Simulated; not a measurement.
Results of a calculation; reference values are marked as such.
All-electron atom: Rf+ in [Rn] 5f14 6d1 7s2. Level of theory: scalar-relativistic Kohn-Sham, SOGGA, spin-polarised, spherical densities, finite nucleus; open shells are filled with parallel spins first (spin-orbit coupling, left out, can overturn this in heavy ions); Fermi nuclear charge, rms radius 5.95 fm (estimated from 0.836 A^(1/3) + 0.57 fm) (a radial shooting solver on a logarithmic mesh with Libxc functionals).

Local quantities along the radius. ELF = 1/(1 + alpha^2) is the electron localisation function; alpha = (tau - tau_W)/tau_unif compares the Pauli kinetic energy density with that of the uniform gas (summed over spins); r v_xc is r times the local exchange-correlation potential of spin up (hartree bohr); -r V(r) is the screened charge that the Kohn-Sham potential of spin up presents (atomic units). tau is taken from the large components.

r (bohr)    ELF    alpha    r v_xc  -r V(r)
0.001245  1.000  0.02237   -0.1983    103.0
0.001462  0.999  0.02550   -0.2167    102.8
0.001701  0.999  0.02927   -0.2360    102.7
0.001997  0.999  0.03438   -0.2580    102.4
0.002343  0.998  0.04116   -0.2817    102.1
0.002728  0.998  0.04981   -0.3055    101.8
0.003201  0.996  0.06234   -0.3316    101.5
0.003727  0.994  0.07913   -0.3570    101.0
0.004373  0.989   0.1048   -0.3836    100.5
0.005132  0.980   0.1433   -0.4093    99.99
0.005974  0.962   0.1992   -0.4322    99.37
0.007011  0.922   0.2908   -0.4536    98.64
0.008228  0.841   0.4351   -0.4718    97.80
0.009578  0.709   0.6409   -0.4860    96.89
0.01124   0.534   0.9337   -0.4988    95.81
0.01319   0.393    1.242   -0.5128    94.59
0.01536   0.336    1.404   -0.5340    93.28
0.01802   0.365    1.320   -0.5754    91.74
0.02115   0.474    1.054   -0.6389    90.02
0.02462   0.609   0.8016   -0.7099    88.20
0.02889   0.715   0.6320   -0.7819    86.07
0.0339    0.751   0.5764   -0.8396    83.70
0.03947   0.711   0.6368   -0.8743    81.22
0.04632   0.581   0.8499   -0.8883    78.37
0.05435   0.413    1.191   -0.8914    75.26
0.06327   0.349    1.367   -0.9160    72.06
0.07425   0.433    1.143    -1.003    68.48
0.08644   0.593   0.8284    -1.116    64.86
0.1014    0.694   0.6644    -1.208    60.83
0.119     0.658   0.7215    -1.236    56.60
0.1386    0.486    1.029    -1.208    52.44
0.1626    0.331    1.420    -1.181    47.93
0.1908    0.408    1.203    -1.279    43.41
0.2222    0.608   0.8032    -1.421    39.13
0.2607    0.709   0.6412    -1.510    34.70
0.306     0.646   0.7409    -1.474    30.47
0.3562    0.434    1.142    -1.350    26.65
0.418     0.290    1.565    -1.248    22.86
0.4905    0.432    1.147    -1.338    19.36
0.5711    0.613   0.7938    -1.440    16.23
0.6701    0.629   0.7673    -1.476    13.19
0.7864    0.548   0.9085    -1.435    10.54
0.9155    0.479    1.042    -1.373    8.432
1.074     0.473    1.056    -1.318    6.656
1.261     0.498    1.003    -1.262    5.279
1.468     0.485    1.030    -1.185    4.273
1.722     0.396    1.236    -1.074    3.465
2.005     0.281    1.601   -0.9605    2.886
2.353     0.225    1.857   -0.8705    2.448
2.761     0.283    1.593   -0.8296    2.163
3.215     0.423    1.167   -0.7934    1.972
3.772     0.531   0.9404   -0.6873    1.767
4.427     0.485    1.030   -0.5284    1.558
5.154     0.298    1.536   -0.4563    1.466
6.048     0.090    3.176   -0.3870    1.389
7.097     0.013    8.859   -0.2548    1.255
8.262     0.001    30.99   -0.1496    1.150
9.696     0.000    156.7  -0.07432    1.074

On this mesh the ELF has minima near r = 0.015, 0.063, 0.16, 0.42, 1.1, 2.4 bohr, which separate the shells, and maxima near 0.034 (0.75), 0.10 (0.69), 0.26 (0.71), 0.67 (0.63), 1.3 (0.50), 3.8 (0.53).

The run behind this took 0.51 s of wall time on one thread (processor not recorded).
